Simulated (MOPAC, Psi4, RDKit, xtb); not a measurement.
Two geometries of C₃H₆O₂Se, SMILES O=C(O)CC[SeH], singlet, relaxed at B3LYP-D3(BJ)/def2-SVP with one dihedral held; other torsions can differ between them too.

Structure A

```
12

O      1.3047    -0.0228    -3.6537
C      0.6660    -0.9440    -3.2134
O     -0.5191    -1.3296    -3.7305
C      1.0475    -1.7804    -2.0107
C      0.4861    -1.2044    -0.7071
Se    -1.5016    -1.2235    -0.6813
H     -0.7353    -0.7065    -4.4461
H      2.1458    -1.7805    -1.9499
H      0.6948    -2.8129    -2.1526
H      0.8294    -0.1695    -0.5705
H      0.8348    -1.8089     0.1402
H     -1.5738    -0.9081     0.7601
```

Structure B

```
12

O      0.7272     0.6190     1.5380
C      1.0402    -0.0695     0.5959
O      2.2037    -0.7465     0.5593
C      0.2133    -0.2842    -0.6540
C     -0.0721     1.0176    -1.4099
Se    -1.4225     2.2007    -0.5821
H      2.6628    -0.5581     1.3971
H      0.7518    -0.9827    -1.3117
H     -0.7356    -0.7562    -0.3530
H      0.8530     1.5881    -1.5774
H     -0.4979     0.7819    -2.3953
H     -0.7687     2.1948     0.7388
```

Task: Which is lower in energy at the level DF-MP2 (frozen core)/cc-pVTZ // B3LYP-D3(BJ)/def2-SVP run with Psi4, and by how much?

Result: B is lower, by 2.64 kJ/mol (dihedral O1–C2–C4–C5: 90° in A, 60° in B).

E(B) − E(A) in kJ/mol at the other levels, on the same two geometries: PBE/def2-TZVP // B3LYP-D3(BJ)/def2-SVP (Psi4) -3.61; PBE-D3(BJ)/def2-TZVP // B3LYP-D3(BJ)/def2-SVP (Psi4) -3.68; HF/cc-pVTZ // B3LYP-D3(BJ)/def2-SVP (Psi4) -0.23; UFF // B3LYP-D3(BJ)/def2-SVP (RDKit) 11.57; PM3, restricted, heats of formation // B3LYP-D3(BJ)/def2-SVP (MOPAC) 2.12; AM1, restricted, heats of formation // B3LYP-D3(BJ)/def2-SVP (MOPAC) -8.98; GFN1-xTB // B3LYP-D3(BJ)/def2-SVP (xtb) -6.43.
